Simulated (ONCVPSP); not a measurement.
Logarithmic derivatives: Tb, ONCV

```
Element                 : Tb
Generator               : ONCVPSP 4.0.1
Type                    : optimised norm-conserving Vanderbilt (ONCV)
Functional              : PW91
Relativity              : scalar-relativistic
Frozen core             : [Kr] 4d10 4f8
Valence charge          : 11
Reference configuration : 5s2 5p6 5d1 6s2
Partial waves           : 5s+6s: rc 2.00 bohr, ncon 4, nbas 7, qcut 6.4 1/bohr, 2 projectors; 5p: rc 2.15 bohr, ncon 3, nbas 6, qcut 5.9 1/bohr, 1 projector; 5d: rc 2.00 bohr, ncon 4, nbas 8, qcut 4.2 1/bohr, local
Local potential         : the d channel
Core correction         : none
```

The phase is arctan(r·R′/R) of the radial function R(r), unwrapped; energies in Ha, scanned from -3 to 5 Ha. A pole is an energy at which the radial function vanishes at the test radius. The pseudo phase is shifted by a multiple of π to meet the all-electron one at the reference energy, and phase errors are pseudo minus all-electron; the curves can meet again beyond the range given. Levels narrower than the energy grid can be missing from the lists of poles.

```json
{"channel": "s", "radius (bohr)": "2.03", "reference energy (Ha)": "-0.16", "poles, all-electron": "-1.52, 4.95", "poles, pseudo": "-1.52, 4.84", "unbroken range about the reference energy with phases within 0.05 rad": "the whole range", "phase error 1 Ha above the reference energy (rad)": "-0.001"}
{"channel": "p", "radius (bohr)": "2.18", "reference energy (Ha)": "-1.03", "poles, all-electron": "-0.58, 4.90", "poles, pseudo": "-0.60, 3.57", "unbroken range about the reference energy with phases within 0.05 rad": "below 0.2", "phase error 1 Ha above the reference energy (rad)": "-0.030"}
{"channel": "d", "radius (bohr)": "2.03", "reference energy (Ha)": "-0.09", "poles, all-electron": "1.42", "poles, pseudo": "1.39", "unbroken range about the reference energy with phases within 0.05 rad": "below 3.0", "phase error 1 Ha above the reference energy (rad)": "-0.002"}
```

Phases in the d channel:

```tsv
E (Ha)	all-electron	pseudo
-2.98	1.294	1.293
-2.76	1.278	1.277
-2.54	1.258	1.257
-2.32	1.234	1.233
-2.10	1.205	1.204
-1.88	1.169	1.168
-1.66	1.121	1.120
-1.44	1.056	1.054
-1.22	0.962	0.961
-1.00	0.819	0.817
-0.78	0.582	0.580
-0.56	0.187	0.186
-0.34	-0.344	-0.344
-0.12	-0.794	-0.794
0.10	-1.073	-1.073
0.32	-1.241	-1.242
0.54	-1.350	-1.351
0.76	-1.427	-1.429
0.98	-1.485	-1.487
1.20	-1.532	-1.535
1.42	-1.572	-1.575
1.64	-1.608	-1.613
1.86	-1.642	-1.649
2.08	-1.677	-1.687
2.30	-1.714	-1.728
2.52	-1.756	-1.776
2.74	-1.806	-1.837
2.96	-1.870	-1.920
3.18	-1.960	-2.046
3.40	-2.097	-2.264
3.62	-2.328	-2.675
3.84	-2.745	-3.325
4.06	-3.349	-3.864
4.28	-3.843	-4.154
4.50	-4.123	-4.313
4.72	-4.282	-4.409
4.94	-4.381	-4.474
```

Time and hardware: the ONCVPSP run behind this took 4.4 s on one thread (processor not recorded).
